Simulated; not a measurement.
The gradient vanishes at this geometry of SiH2(CH3)2 (point group Cs).

```xyz
11

Si    -0.5413     0.0000    -0.4846
C     -0.7957     0.0000     1.3711
H     -1.8589     0.0000     1.6219
H     -0.3417    -0.8841     1.8260
H     -0.3417     0.8841     1.8260
C      1.2871     0.0000    -0.9362
H      1.9099     0.0000    -0.0384
H      1.5504    -0.8819    -1.5234
H      1.5504     0.8819    -1.5234
H     -1.2093     1.1982    -1.0695
H     -1.2093    -1.1982    -1.0695
```
Charge 0, spin multiplicity 1.

Q: A frequency calculation with PBE0/def2-TZVP, restricted follows. What does it show?

A: First-order saddle, 165i cm⁻¹. Modes (cm⁻¹): 165i, 174, 216, 465, 616, 656, 669, 732, 842, 855, 885, 919 (the lowest ones). The lowest imaginary mode moves mainly H8, H9, H7. Stepping along it and relaxing lowers the energy by 1.47 kcal/mol: the bonds are kept, in a shape that is tetrahedral (that point against this one: another conformation, C–Si–C–H torsions 60/180° against 0/60/120/180°), and the point group is then C2v (minimum).
